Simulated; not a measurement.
Two members of one family (Series GaCl2X), computed with an electronic-structure code in the gas phase. The two geometries come from different levels. Binding counts from free atoms in the multiplicity of their measured ground term, without zero-point energy. The structures are stationary points that may keep the symmetry of their start.

First: GaCl2(OH) (singlet, charge 0, PBE0-D4/def2-SVP geometry).

```xyz
5

Ga   -0.081    0.101   -0.376
Cl   -1.654    0.553   -1.723
Cl    1.944    0.131   -1.039
O    -0.488   -0.296    1.294
H     0.279   -0.489    1.845
```

```json
{"level": "PBE-D4/def2-SVP", "HOMO (eV)": "-7.63", "LUMO (eV)": "-2.35", "gap (eV)": "5.28", "binding per atom (eV)": "3.30"}
{"level": "B3LYP-D4/6-31G", "HOMO (eV)": "-9.22", "LUMO (eV)": "-2.47", "gap (eV)": "6.75", "binding per atom (eV)": "2.91"}
{"level": "PBE0-D4/def2-TZVP", "HOMO (eV)": "-9.39", "LUMO (eV)": "-1.61", "gap (eV)": "7.77", "binding per atom (eV)": "3.21"}
{"level": "BHLYP-D4/def2-TZVP", "HOMO (eV)": "-10.67", "LUMO (eV)": "-0.72", "gap (eV)": "9.95", "binding per atom (eV)": "3.05"}
{"level": "ωB97M-V/def2-TZVP", "HOMO (eV)": "-11.66", "LUMO (eV)": "0.32", "gap (eV)": "11.98", "binding per atom (eV)": "3.23"}
```

Second: GaCl2(CCH) (singlet, charge 0, r2SCAN-D4/def2-SVP geometry).

```xyz
6

Ga    0.796   -0.816   -0.172
Cl    0.943   -1.863   -2.019
Cl    2.199   -1.356    1.336
C    -0.503    0.514    0.112
C    -1.346    1.379    0.291
H    -2.089    2.142    0.451
```

**Question.** What does the change do? Estimate second minus first.

**Answer.** 
```tsv
level	Δ HOMO (eV)	Δ LUMO (eV)	Δ gap (eV)	Δ binding per atom (eV)
PBE-D4/def2-SVP	0.22	-0.30	-0.52	0.77
B3LYP-D4/6-31G	0.64	0.13	-0.51	0.81
PBE0-D4/def2-TZVP	0.58	-0.39	-0.97	0.73
BHLYP-D4/def2-TZVP	0.81	-0.45	-1.27	0.68
ωB97M-V/def2-TZVP	0.59	-0.48	-1.07	0.68
```

Cost: 16 timed runs behind this (inputs of 5 to 6 atoms) took 0.6 to 11 s of wall time each (median 4.4 s), on 4 threads of Arm Neoverse V1 or Arm Neoverse V2. Of these: PBE-D4/def2-SVP single point (2 runs, 5 to 6 atoms), 0.6 to 0.65 s each; BHLYP-D4/def2-TZVP single point (2 runs, 5 to 6 atoms), 1.8 to 3.2 s each; r2SCAN-D4/def2-SVP relaxation (6 atoms), 8 s; PBE0-D4/def2-TZVP single point (6 runs, 5 to 6 atoms), 1.6 to 11 s each. Each time covers all that its run computed. The hosts were shared, and the program was a development build.
